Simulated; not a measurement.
Series SnH3X: PBE-D4/def2-TZVP single points on relaxed structures, gas phase. Core potentials for I, Sn, no spin–orbit coupling. Binding counts from free atoms in the multiplicity of their measured ground term, without zero-point energy. A dash marks a value that wasn't run or was left out as unsound. The structures are stationary points that may keep the symmetry of their start. Remarks come from the PBE and PBE0 runs and from stability tests at other levels; not every state was tested. HOMO above LUMO (over both spins in singlets and doublets, within one spin in higher multiplets; at PBE or PBE0), or a gap under 0.15 eV within one spin, warns that the state may not be the lowest or that an electron is smeared out.

(1) Estimate the order by LUMO (eV), lowest first.
A. SnFH3 (SnH3F) (singlet)
B. SnBrH3 (SnH3Br) (singlet)
C. SnIH3 (SnH3I) (singlet)
D. SnMeH3 (CH6Sn) (singlet)
E. Sn(CN)H3 (CH3NSn) (singlet)
F. Sn(NH2)H3 (SnNH5) (singlet)
G. Sn(CCH)H3 (C2H4Sn) (singlet)
H. Sn(SH)H3 (SnH4S) (singlet)

(1) C (-2.27), B (-1.92), A (-1.65), H (-1.53), E (-1.29), F (-0.97), G (-0.74), D (-0.49).

In full:

| species | atoms | state | geometry | HOMO (eV) | LUMO (eV) | gap (eV) | vertical IE (eV) | vertical triplet (eV) | binding per atom (eV) | point group (within 0.1 Å) | remarks |
| --- | --- | --- | --- | --- | --- | --- | --- | --- | --- | --- | --- |
| SnIH3 (SnH3I) | 5 | singlet | PBE-D4/def2-TZVP | -6.40 | -2.27 | 4.13 | 9.50 | 4.33 | 2.16 | C3v | gap within one spin near zero at PBE or PBE0 (+1 doublet), gap within one spin near zero at PBE or PBE0 (triplet) |
| SnFH3 (SnH3F) | 5 | singlet | B3LYP-D4/def2-TZVP | -7.87 | -1.65 | 6.22 | – | – | 2.58 | C3v | gap within one spin near zero at PBE or PBE0 (+1 doublet), HOMO above LUMO (+1 doublet), gap within one spin near zero at PBE or PBE0 (triplet), HOMO above LUMO (triplet) |
| SnClH3 (SnH3Cl) | 5 | singlet | PBE0-D4/def2-TZVP | -7.27 | -1.70 | 5.58 | – | – | 2.35 | C3v | gap within one spin near zero at PBE or PBE0 (+1 doublet), HOMO above LUMO (+1 doublet), gap within one spin near zero at PBE or PBE0 (triplet), HOMO above LUMO (triplet) |
| SnBrH3 (SnH3Br) | 5 | singlet | r2SCAN-D4/def2-TZVP | -6.89 | -1.92 | 4.98 | – | – | 2.26 | C3v | gap within one spin near zero at PBE or PBE0 (+1 doublet), HOMO above LUMO (+1 doublet), gap within one spin near zero at PBE or PBE0 (triplet), HOMO above LUMO (triplet) |
| Sn(CN)H3 (CH3NSn) | 6 | singlet | PBE-D4/def2-TZVP | -8.18 | -1.29 | 6.89 | – | 6.11 | 3.44 | C3v | gap within one spin near zero at PBE or PBE0 (+1 doublet), HOMO above LUMO (+1 doublet) |
| Sn(SH)H3 (SnH4S) | 6 | singlet | PBE-D4/def2-TZVP | -6.03 | -1.53 | 4.50 | 9.32 | 4.62 | 2.45 | – | – |
| Sn(OH)H3 (SnOH4) | 6 | singlet | PBE0-D4/def2-TZVP | -6.60 | -1.32 | 5.28 | 10.21 | 5.32 | 2.73 | Cs | – |
| Sn(CCH)H3 (C2H4Sn) | 7 | singlet | PBE0-D4/def2-TZVP | -6.89 | -0.74 | 6.15 | 10.05 | 5.34 | 3.48 | C3v | gap within one spin near zero at PBE or PBE0 (+1 doublet) |
| Sn(NH2)H3 (SnNH5) | 7 | singlet | r2SCAN-D4/def2-TZVP | -5.83 | -0.97 | 4.87 | 9.37 | 4.94 | 2.72 | Cs | – |
| Sn(NCS)H3 (CH3NSSn) | 7 | singlet | PBE0-D4/def2-SVP | -5.85 | -1.52 | 4.33 | 8.95 | 4.55 | 3.48 | – | – |
| Sn(NCO)H3 (CH3NOSn) | 7 | singlet | r2SCAN-D4/def2-SVP | -6.76 | -1.48 | 5.28 | 10.03 | 5.55 | 3.82 | – | gap within one spin near zero at PBE or PBE0 (+1 doublet), gap within one spin near zero at PBE or PBE0 (triplet) |
| Sn(CF3)H3 (CH3F3Sn) | 8 | singlet | PBE0-D4/def2-SVP | -7.39 | -0.98 | 6.41 | 10.63 | 6.11 | 3.33 | C3v | gap within one spin near zero at PBE or PBE0 (+1 doublet) |
| Sn(SiH3)H3 (SiSnH6) | 8 | singlet | PBE-D4/def2-TZVP | -6.96 | -0.97 | 6.00 | 9.85 | 5.62 | 2.53 | C3 | – |
| SnMeH3 (CH6Sn) | 8 | singlet | PBE-D4/def2-TZVP | -7.20 | -0.49 | 6.71 | – | 6.35 | 3.02 | C3v | gap within one spin near zero at PBE or PBE0 (+1 doublet), HOMO above LUMO (+1 doublet) |

The gap (eV) runs from 4.13 (SnIH3) to 6.89 (Sn(CN)H3). The vertical IE (eV) runs from 8.95 (Sn(NCS)H3) to 10.63 (Sn(CF3)H3). The vertical triplet (eV) runs from 4.33 (SnIH3) to 6.35 (SnMeH3).

Run times: 62 of the runs behind this (inputs of 5 to 8 atoms) needed 0.4 to 32 s of wall time each (median 2.3 s), on 2 to 4 threads of various AMD EPYC, Arm Neoverse and Intel Xeon processors. For example: PBE0-D4/def2-TZVP single point (14 runs, 5 to 8 atoms), 0.75 to 9.1 s each on 2 to 4 threads; PBE-D4/def2-TZVP single point (34 runs, 5 to 8 atoms), 0.4 to 14 s each on 2 to 4 threads; B3LYP-D4/def2-TZVP relaxation (5 atoms), 3.3 s on 4 threads; PBE0-D4/def2-TZVP relaxation (3 runs, 5 to 7 atoms), 2.8 to 21 s each on 4 threads; PBE0-D4/def2-SVP relaxation (2 runs, 7 to 8 atoms), 10 to 19 s each on 4 threads; r2SCAN-D4/def2-SVP relaxation (7 atoms), 32 s on 2 threads. Launch command of the longest: `dft run in.yaml --threads 2 --pin off --events-out ev --progress --plain --max-ram 32768MiB --backend cpu`. Each time covers all that its run computed. The hosts were shared, and the program was a development build.
